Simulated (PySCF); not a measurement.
## How the electrostatic solvation energy scales with the dielectric constant

System: C3H6BBr (SMILES C=CB(C)Br), singlet, at a GFN2-xTB geometry. Level: M062X/6-31G run with PySCF. Sums are taken with unrounded values, so a last digit can differ.

IEF-PCM at a fixed geometry gives E(solvent) - E(gas) = -2.32 kcal/mol in dimethylsulfoxide (ε = 46.826). Other solvents: 2-propanol (ε = 19.264), chloroform (ε = 4.7113).

Q: Estimate the other solvents by scaling with f(ε) = (ε - 1)/(2ε + 1) (Onsager, for a dipole).

A: f = 0.4842 for dimethylsulfoxide; each estimate is -2.32 × f(ε)/0.4842.
| solvent | f(ε) | estimate (kcal/mol) | IEF-PCM run (kcal/mol) |
|---|---|---|---|
| 2-propanol | 0.4621 | -2.21 | -2.20 |
| chloroform | 0.3561 | -1.70 | -1.67 |
The scaling leaves out higher multipoles, the cavity's shape and the solute's polarisation. Cavity and dispersion terms are in neither column.
